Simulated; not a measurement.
All-electron atom: the flerovium ion Fl65+ in [Kr] 4d10 4f3 (not the ground configuration).

All-electron calculation, Dirac Kohn-Sham, PBE, spin-unpolarised, spherical densities, point nucleus; open shells fill j = l - 1/2 first. Program: a radial shooting solver on a logarithmic mesh with Libxc functionals.

Energy parts (eV):
part                       energy
total                 -1268289.72
kinetic                1952106.20
electron-nucleus      -3446053.57
Hartree                 241359.87
exchange-correlation    -15702.23

Orbitals (lengths in bohr, moments of r in powers of bohr):
orbital  occ.  eigenvalue (eV)  <1/r>  small-component weight
1s1/2       2        -206647.5  203.5                2.20e-01
2s1/2       2        -45286.09  54.79                5.45e-02
2p1/2       2        -43966.26  54.25                5.46e-02
2p3/2       4        -31849.09  29.38                4.04e-02
3s1/2       2        -14770.05  18.99                1.93e-02
3p1/2       2        -14203.55  18.74                1.92e-02
3p3/2       4        -11217.60  12.13                1.51e-02
3d3/2       4        -10465.19  12.00                1.49e-02
3d5/2       6        -9968.967  11.09                1.41e-02
4s1/2       2        -6505.279  8.408                8.26e-03
4p1/2       2        -6246.706  8.258                8.14e-03
4p3/2       4        -5281.999  5.987                6.69e-03
4d3/2       4        -4929.661  5.848                6.47e-03
4d5/2       6        -4767.765  5.520                6.18e-03
4f5/2       3        -4347.468  5.334                5.81e-03
4f7/2       0        -4294.933  5.213                5.70e-03
5s1/2       0        -3603.032  4.502                4.22e-03
5p1/2       0        -3478.518  4.417                4.15e-03
5p3/2       0        -3076.511  3.475                3.59e-03
5d3/2       0        -2904.358  3.385                3.46e-03
5d5/2       0        -2834.057  3.244                3.35e-03

The highest occupied level is 4f5/2 at -4347.5 eV. Summed over all electrons, <r^2> = 1.531 bohr^2, which gives a Langevin (diamagnetic) susceptibility term of -1.21 x 10^-6 cm^3/mol.

Timing: the run behind this took 0.18 s of wall time on one thread (processor not recorded).
